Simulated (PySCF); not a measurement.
Bonds: Ga1-Te2 2.693 Å, Ga1-F11 1.752 Å, Ga1-F12 1.761 Å, Ga1-F13 1.776 Å, Te2-C3 2.147 Å, Te2-C4 2.149 Å. C3 carries H5, H6, H7; C4 carries H8, H9, H10.

Geometry: PBE0-D3(BJ)/def2-SVP; GIAO shifts from PySCF 2.14.0 with density-fitted response routines, gas phase, scalar relativity only through the core potential, averaged over equivalent atoms.

At PBE/pcSseg-1 (pcSseg-2 on Ga, def2-TZVP on Te) (228 basis functions, 2.5 min wall time on 1 thread of an Intel Xeon, shared host):
| atoms | δ (ppm) |
| --- | --- |
| Ga1 | 203.2 |
| C3/C4 | 10.8 |
| H5/H6/H7/H8/H9/H10 | 2.13 |
| F11/F12/F13 | -191.3 |

Referencing at the same level of theory: ⁷¹Ga (σ = 1747.17 ppm) vs [Ga(H2O)6]3+; ¹³C (σ = 180.03 ppm), ¹H (σ = 31.20 ppm) against TMS; CFCl3 for ¹⁹F (σ = 144.73 ppm).

Q: Predict the values at PBE0/pcSseg-1 (pcSseg-2 on Ga, def2-TZVP on Te) on the same geometry.

A: 
```
             atoms  δ at PBE0/pcSseg-1 (pcSseg-2 on Ga, def2-TZVP on Te)  change
               Ga1                                                 202.2    -1.0
             C3/C4                                                   8.8    -2.0
H5/H6/H7/H8/H9/H10                                                  2.12   -0.01
       F11/F12/F13                                                -188.6    +2.7
```

Referencing at the same level of theory: ⁷¹Ga (1817.03 ppm) against [Ga(H2O)6]3+; TMS for ¹³C (184.41 ppm) and ¹H (31.27 ppm); ¹⁹F (177.25 ppm) vs CFCl3.

The largest change is at F11/F12/F13 (fluorine bonded to Ga). Cost: 228 basis functions, 2.2 min wall time on 1 thread of an Intel Xeon, shared host.

Te is described by an effective core potential, so it has no shielding of its own here; spin–orbit effects on the atoms bonded to it, which can be large, are absent, and the values of these neighbours are rough. Relativistic effects, spin–orbit coupling among them, are left out; they matter for Ga and for the light atoms bonded to it. The averaged H atoms aren't alike in the static structure (σ from 28 to 30 ppm); the average presumes fast exchange among these sites. Unscaled 19F shifts against computed CFCl3 carry errors that often reach 10 to 50 ppm.
